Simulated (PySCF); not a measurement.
A survey of 17O NMR shifts

PySCF 2.14 calculation with NMR shieldings at PBE0/pcSseg-1/GIAO and coordinates at the GFN2-xTB level; averaged over atoms made equivalent by symmetry, fast rotation or ring inversion, relativity neglected, single conformer, in vacuum.

Shieldings were converted by a linear fit to measured shifts: 17O (scatter 10.7 ppm rms, 12.2 ppm with the 3 outliers that the fit left out vs liquid water, solution or neat liquid). A few per cent of atoms miss by over 2 rms, more outside the fitted compound classes.

(1) Give the 17O shifts of `C=N[SiH2][C@@H](C)COC(C)=O`, `CO[C@@]1(O[SiH2]O)C[C@H]1F`, `C[C@@H]([SiH3])[C@@](C)(C=O)C(N)=O`, `C=N[SiH2][C@H](C)CC(=O)OC`.

(2) Order these by 17O shift, lowest first.
A. N#CC[C@H]1C[SiH2]CCCO1
B. C[SiH2]c1ccc(N(C)C)o1
C. C=C(C)CC(=O)C(=C)[SiH2]N
D. CCC[Si@@H]1C=CC1=O

## Answers

(1) 
```csv
compound,environment,δ (ppm)
[CH2:1]=[N:2][SiH2:3][C@@H:4]([CH3:5])[CH2:6][O:7][C:8]([CH3:9])=[O:10],O10: ester carbonyl oxygen,347.5
[CH2:1]=[N:2][SiH2:3][C@@H:4]([CH3:5])[CH2:6][O:7][C:8]([CH3:9])=[O:10],O7: ester alkoxy oxygen,164.9
[CH3:1][O:2][C@@:3]1([O:4][SiH2:5][OH:6])[CH2:7][C@H:8]1[F:9],"O4: oxygen bonded to C, Si",40.5
[CH3:1][O:2][C@@:3]1([O:4][SiH2:5][OH:6])[CH2:7][C@H:8]1[F:9],O2: ether oxygen,20.5
[CH3:1][O:2][C@@:3]1([O:4][SiH2:5][OH:6])[CH2:7][C@H:8]1[F:9],"O6: oxygen bonded to Si, H",-11.5
[CH3:1][C@@H:2]([SiH3:3])[C@@:4]([CH3:5])([CH:6]=[O:7])[C:8]([NH2:9])=[O:10],O7: aldehyde oxygen,584.0
[CH3:1][C@@H:2]([SiH3:3])[C@@:4]([CH3:5])([CH:6]=[O:7])[C:8]([NH2:9])=[O:10],O10: amide-type carbonyl oxygen,334.7
[CH2:1]=[N:2][SiH2:3][C@H:4]([CH3:5])[CH2:6][C:7](=[O:8])[O:9][CH3:10],O8: ester carbonyl oxygen,367.0
[CH2:1]=[N:2][SiH2:3][C@H:4]([CH3:5])[CH2:6][C:7](=[O:8])[O:9][CH3:10],O9: ester alkoxy oxygen,137.5
```

(2) A (31.0 ppm, ether oxygen), B (222.7 ppm, aromatic ring oxygen), C (547.7 ppm, ketone oxygen), D (650.0 ppm, carbonyl oxygen).

In solution the two oxygens of a carboxylic acid give one averaged line by proton exchange, and hydrogen bonding shields acid and N–H amide carbonyl oxygens by tens of ppm; neither is in these numbers.

Run times: 8 timed runs behind this (PBE0/pcSseg-1 NMR shielding; inputs of 18 to 23 atoms) took 56 s to 1.9 min of wall time each (median 73 s), on one thread of various Arm Neoverse processors. The hosts were shared, so the times are rough.
